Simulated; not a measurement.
Values are calculated unless marked as measured or tabulated.
Question: Code: a radial shooting solver on a logarithmic mesh with Libxc functionals. Model: scalar-relativistic Kohn-Sham, PBE, spin-polarised, spherical densities, finite nucleus; open shells are filled with parallel spins first (spin-orbit coupling, left out, can overturn this in heavy ions); Fermi nuclear charge, rms radius of each element as measured or else 0.836 A^(1/3) + 0.57 fm. Response by self-consistent Sternheimer equations with the Hartree and adiabatic LDA kernel, the relativistic mass of each level held fixed and spin-orbit coupling left out. For heavy and open-shell atoms this level of theory can miss by tens of per cent. Rank Ra, Te2+, Cd+, He, Bi, As, Hs, Ne+ (NIST ground configurations) by static dipole polarisability, largest first.

Answer: Ra 231.7, Bi 55.94, Hs 47.14, As 33.50, Cd+ 21.99, Te2+ 14.75, He 1.593, Ne+ 1.413 bohr^3.

Timing: 8 timed runs behind this took 0.12 to 2.8 s of wall time each (median 1.3 s), on one thread (processor not recorded).
